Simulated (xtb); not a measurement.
xtb input (GFN1-xTB):

```bash
xtb mol.xyz --gfn 1 --sp --chrg 0 --uhf 5
```
mol.xyz:
```
2

Mo    -0.00000000    -0.00000000    -0.04000182
H      0.00000000     0.00000000     1.68007633
```

End of the output:

```
         :::::::::::::::::::::::::::::::::::::::::::::::::::::
         ::                     SUMMARY                     ::
         :::::::::::::::::::::::::::::::::::::::::::::::::::::
         :: total energy              -2.389002638709 Eh    ::
         :: gradient norm              0.034929981176 Eh/a0 ::
         :: HOMO-LUMO gap              1.747654671109 eV    ::
         ::.................................................::
         :: SCC energy                -2.391849704097 Eh    ::
         :: -> electrostatic           0.022963779164 Eh    ::
         :: repulsion energy           0.003037114951 Eh    ::
         :: dispersion energy         -0.000190049562 Eh    ::
         :: halogen bond corr.         0.000000000000 Eh    ::
         :: add. restraining           0.000000000000 Eh    ::
         :: total charge               0.000000000000 e     ::
         :::::::::::::::::::::::::::::::::::::::::::::::::::::

           -------------------------------------------------
          |                Property Printout                |
           -------------------------------------------------

    * Orbital Energies and Occupations

         #    Occupation            Energy/Eh            Energy/eV
      -------------------------------------------------------------
         1        2.0000           -0.4908677             -13.3572
         2        1.0000           -0.3646879              -9.9237
         3        1.0000           -0.3609153              -9.8210
         4        1.0000           -0.3609153              -9.8210
         5        1.0000           -0.3609153              -9.8210
         6        1.0000           -0.3609153              -9.8210 (HOMO)
         7                         -0.2966901              -8.0733 (LUMO)
         8                         -0.2099171              -5.7121
         9                         -0.2099171              -5.7121
        10                         -0.0471456              -1.2829
        11                          0.4642602              12.6332
      -------------------------------------------------------------
                  HL-Gap            0.0642251 Eh            1.7477 eV
             Fermi-level           -0.3780490 Eh          -10.2872 eV

  Mulliken/CM5 charges         n(s)   n(p)   n(d)
     1Mo    0.13988  0.13338   0.862  0.185  4.813
     2H    -0.13988 -0.13338   1.140  0.000  0.000

Wiberg/Mayer (AO) data.
largest (>0.10) Wiberg bond orders for each atom

 ---------------------------------------------------------------------------
     #   Z sym  total        # sym  WBO       # sym  WBO       # sym  WBO
 ---------------------------------------------------------------------------
     1  42 Mo   1.010 --     2 H    1.010
     2   1 H    1.010 --     1 Mo   1.010
 ---------------------------------------------------------------------------

Topologies differ in total number of bonds
Note: The following floating-point exceptions are signalling: IEEE_UNDERFLOW_FLAG IEEE_DENORMAL
normal termination of xtb
Writing topology from bond orders to xtbtopo.mol

 dipole moment from electron density (au)
     X       Y       Z
  -0.0000   0.0000  -2.0115  total (Debye):    5.113

           -------------------------------------------------
          | TOTAL ENERGY               -2.389002638709 Eh   |
          | GRADIENT NORM               0.034929981176 Eh/α |
          | HOMO-LUMO GAP               1.747654671109 eV   |
           -------------------------------------------------

------------------------------------------------------------------------
------------------------------------------------------------------------
 total:
 SCF:
```
